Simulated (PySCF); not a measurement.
Static response to an electric field

C4H11O2S (charge +1).
Numbering: `[CH3:1][S+:2]([CH3:3])(=[O:4])[CH2:5][CH2:6][OH:7]` (hydrogens: H8, H9, H10 on C1; H11, H12, H13 on C3; H14, H15 on C5; H16, H17 on C6; H18 on O7)

Structure used (GFN2-xTB), in Å, numbered top down from 1:
```xyz
18
C4H11O2S angstrom
C     -0.7517    1.6136   -0.8435
S     -0.6447    0.0394    0.0159
C     -2.1640   -0.8397   -0.3935
O     -0.5175    0.1982    1.4235
C      0.7239   -0.9544   -0.6739
C      2.0050   -0.4783   -0.0083
O      2.0720    0.9093   -0.2384
H      0.2275    2.0828   -0.8081
H     -1.0558    1.4317   -1.8675
H     -1.4782    2.2302   -0.3228
H     -2.1897   -1.7695    0.1668
H     -3.0111   -0.2268   -0.0991
H     -2.1890   -1.0357   -1.4592
H      0.5250   -2.0022   -0.4640
H      0.7403   -0.7641   -1.7441
H      1.9578   -0.6923    1.0667
H      2.8639   -1.0027   -0.4450
H      2.8775    1.2670    0.1533
```

Level: CAM-B3LYP/def2-SVPD (PySCF), static field, nuclei fixed, core orbitals frozen in the response. The polarisability tensor in these axes (au):

```
x   80.88  0.27  1.56
y    0.27 71.69 -0.82
z    1.56 -0.82 64.53
```

Task: What are the eigenvalues, a third of the trace, and Δα (Δα² = ½Σ(αi − αj)² over the three pairs)?

Result: Principal values 64.28, 71.78 and 81.03 au; mean 72.36 au = 10.72 Å³ = 11.93 × 10⁻⁴⁰ C²·m²/J; Δα = 14.53 au (20 % of the mean).

Task: In TDDFT the mean static polarisability is Σ f/ω² over all singlet excitations (ω in hartree). How much of it do the 8 lowest give? Their energies (eV) and oscillator strengths: 7.52, 0.0054; 7.97, 0.0014; 7.99, 0.0019; 8.04, 0.0185; 8.46, 0.0138; 8.48, 0.0049; 8.64, 0.0099; 8.76, 0.0198.

Result: They add up to 0.80 au, 1.1 % of the 72.36 au; the largest single term is 0.21 au, from the state at 8.04 eV. Terms in order: 0.07, 0.02, 0.02, 0.21, 0.14, 0.05, 0.10, 0.19 au. Higher excitations give the rest. The strengths listed sum to 0.076.

Task: Rayleigh depolarisation ratio (linearly polarised light, static tensor)?

Result: ρ = 3Δα²/(45ᾱ² + 4Δα²) = 633.0/(235639 + 844.0) = 0.00268.

Task: Along which axes do the principal values lie, and how far do the nuclei extend along each?

Result: Largest value along (1.00, 0.02, 0.09), where the nuclei span 5.92 Å; middle along (-0.01, 0.99, -0.11), 4.21 Å; least along (-0.09, 0.11, 0.99), 3.36 Å. The response follows the extents in order.

Geometry: GFN2-xTB, one conformer, isolated ion.

These values come from a run that also computed excited states. Hardware: one thread, Arm Neoverse V1, no GPU, on a shared host. Cost: 67 s wall.
